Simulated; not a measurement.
Results of a calculation; reference values are marked as such.
Rn XLIV, configuration [Kr] 4d7. Level of theory: scalar-relativistic Kohn-Sham, r2SCAN, spin-polarised, spherical densities, finite nucleus; open shells are filled with parallel spins first (spin-orbit coupling, left out, can overturn this in heavy ions); meta-GGA in the generalised Kohn-Sham scheme; Fermi nuclear charge, rms radius 5.6915 fm (a radial shooting solver on a logarithmic mesh with Libxc functionals). Some entries of the table are withheld. Estimate them.

| orbital | occ. | eigenvalue (hartree) | <1/r> (bohr^-1) |
|---|---|---|---|
| 1s up | 1 | -3698.394 | 109.2 |
| 1s down | 1 | -3698.393 | 109.2 |
| 2s up | 1 | -734.1067 | 25.72 |
| 2s down | 1 | -733.8911 | 25.73 |
| 2p up | 3 | -633.5831 | 22.18 |
| 2p down | 3 | -633.4066 | 22.18 |
| 3s up | 1 | -233.8287 | 9.617 |
| 3s down | 1 | -233.7840 | 9.615 |
| 3p up | 3 | -205.1813 | 8.604 |
| 3p down | 3 | -205.1183 | 8.604 |
| 3d up | 5 | -178.1728 | 8.025 |
| 3d down | 5 | -178.0240 | 8.023 |
| 4s up | 1 | -102.7526 | 4.506 |
| 4s down | 1 | -102.3055 | 4.502 |
| 4p up | 3 | -92.38927 | (1) |
| 4p down | 3 | -91.95195 | (2) |
| 4d up | 5 | (3) | (4) |
| 4d down | 2 | (5) | (6) |
| 5s up | 0 | -56.48675 | 2.541 |
| 5s down | 0 | -56.24393 | 2.534 |
| 5p up | 0 | -51.92544 | 2.353 |
| 5p down | 0 | -51.70221 | 2.345 |

Answer. 
(1) 4p up <1/r> (bohr^-1): 4.117
(2) 4p down <1/r> (bohr^-1): 4.110
(3) 4d up eigenvalue (hartree): -81.65517
(4) 4d up <1/r> (bohr^-1): 3.830
(5) 4d down eigenvalue (hartree): -81.21159
(6) 4d down <1/r> (bohr^-1): 3.828

The calculation behind this took 0.15 s of wall time on one thread (processor not recorded).
